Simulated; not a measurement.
Correlation energies from several functionals, in hartree. Species: S+ [Ne] 3s2 3p3; Sb [Kr] 4d10 5s2 5p3; Pd [Kr] 4d10; Au [Xe] 4f14 5d10 6s1. Calculated with a radial shooting solver on a logarithmic mesh with Libxc functionals: non-relativistic Kohn-Sham, exchange-only PBE, spin-polarised, spherical densities, point nucleus. Every spin shell is full or empty, so the densities are truly spherical. Functionals are evaluated on that one density, not self-consistently.

PW92: S+ -1.1559; Sb -4.8310; Pd -4.3381; Au -8.2013
VWN5: S+ -1.1619; Sb -4.8525; Pd -4.3571; Au -8.2349
PZ: S+ -1.1504; Sb -4.8279; Pd -4.3360; Au -8.2074
Wigner: S+ -0.69780; Sb -2.6477; Pd -2.4547; Au -4.2576
Chachiyo: S+ -1.1325; Sb -4.7664; Pd -4.2788; Au -8.1104
PBE: S+ -0.53991; Sb -2.6994; Pd -2.4100; Au -4.8294
PBEsol: S+ -0.63431; Sb -3.0555; Pd -2.7309; Au -5.4060
LYP: S+ -0.58823; Sb -2.5524; Pd -2.3139; Au -4.2819
AM05: S+ -1.0470; Sb -4.5028; Pd -4.0340; Au -7.7262
OP (B88): S+ -0.56262; Sb -2.4730; Pd -2.2442; Au -4.1957
TPSS: S+ -0.54576; Sb -2.6998; Pd -2.4119; Au -4.8262
revTPSS: S+ -0.56017; Sb -2.7334; Pd -2.4428; Au -4.8678
SCAN: S+ -0.53906; Sb -2.6981; Pd -2.4166; Au -4.8719
r2SCAN: S+ -0.54413; Sb -2.7147; Pd -2.4302; Au -4.8858
Tao-Mo: S+ -0.49373; Sb -2.6061; Pd -2.3251; Au -4.7206

Run times: 4 timed runs behind this took 0.14 to 0.32 s of wall time each, on one thread (processor not recorded).
